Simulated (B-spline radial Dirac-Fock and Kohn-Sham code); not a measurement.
## Scattering functions of Br⁺

System: the Br⁺ ion, configuration [Ar] 3d10 4s1 4p5 (not the ground configuration).

The computed values come from a radial B-spline solver: relativistic Hartree-Fock (Dirac-Fock) wave functions, averaged over the configuration. f₀ is the Fourier transform of the spherical electron density, S the Waller-Hartree incoherent function, and s = sin θ/λ.

| s (Å⁻¹) | f₀ | S |
| --- | --- | --- |
| 0 | 34.000 | 0.000 |
| 0.06 | 33.168 | 1.122 |
| 0.07 | 32.885 | 1.474 |
| 0.09 | 32.225 | 2.245 |
| 0.11 | 31.466 | 3.050 |
| 0.14 | 30.211 | 4.220 |
| 0.17 | 28.903 | 5.284 |
| 0.2 | 27.614 | 6.240 |
| 0.25 | 25.620 | 7.677 |
| 0.31 | 23.539 | 9.266 |
| 0.37 | 21.736 | 10.736 |
| 0.46 | 19.334 | 12.719 |
| 0.56 | 16.894 | 14.683 |
| 0.69 | 14.043 | 16.969 |
| 0.84 | 11.350 | 19.269 |
| 1.03 | 8.946 | 21.684 |
| 1.26 | 7.224 | 23.939 |
| 1.55 | 6.060 | 25.985 |
| 1.9 | 5.162 | 27.719 |
| 2.32 | 4.217 | 29.211 |
| 2.84 | 3.178 | 30.490 |
| 3.48 | 2.257 | 31.479 |
| 4.27 | 1.627 | 32.189 |

f₀ starts at the number of electrons, 34, and has fallen to half at s ≈ 0.56 Å⁻¹. The sum of ⟨r²⟩ over the electrons is 32.78 bohr².
